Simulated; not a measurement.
Reaction (substitution at a C–Sn bond): `N#[C][Sn]([C]#N)([C]#N)[C]#N` + `[SiH3]S` → `N#CS[SiH3]` + `N#[C][SnH]([C]#N)[C]#N`

Program: an electronic-structure code. Geometries: PBE0-D4/def2-TZVP. ΔE: electronic, gas phase. CCSD(T)/CBS adds triple-zeta CCSD(T) − MP2 to the extrapolated MP2 energy (def2 sets, frozen cores). DFT in def2-TZVPP. HSE06 is defined as in plane-wave codes. def2 core potentials past Kr. For Sn outer-core shells are correlated without core-valence functions, which leaves a few kJ/mol of doubt a bond.

Question: Is it downhill or uphill in electronic energy at CCSD(T)/CBS, and by how much? (An estimate is asked.)

Answer: The calculation gave: Uphill: ΔE = +27.7 kJ/mol.

Question: What do these levels give: BLYP-D4, B97M-V, PBE0, HSE06, CAM-B3LYP, HF/def2-QZVPP? (Best estimate.)

Answer: the program gave: BLYP-D4 7.4, B97M-V 11.4, PBE0 7.8, HSE06 7.5, CAM-B3LYP 13.5, HF/def2-QZVPP 27.3 kJ/mol.

Largest T1 diagnostic among the species: 0.015.

From PBE to PBE0 (25 % exact exchange), in def2-TZVPP and without D4, ΔE moves by +4.6 kJ/mol. Leaving LDA and LC-ωPBE aside and taking each functional with its dispersion term where it has one, the values, not all of them listed here, spread over 14.9 kJ/mol, from PBE-D4 to ωB97M-V. LDA lies −11.8 kJ/mol from PBE without D4.

Wall times of runs on species here (6 to 9 atoms): BLYP-D4/def2-TZVPP single point (4 runs), 1.1 to 21 s each on 2 to 4 threads, plus one NVIDIA H100 GPU for one of the runs; PBE0-D4/def2-TZVP vibrational analysis (3 runs), 28 s to 2.5 min each on 2 to 4 threads. They ran on various AMD EPYC, Arm Neoverse and Intel Xeon processors (where recorded). Some hosts and some GPUs were shared, and the program was a development build.
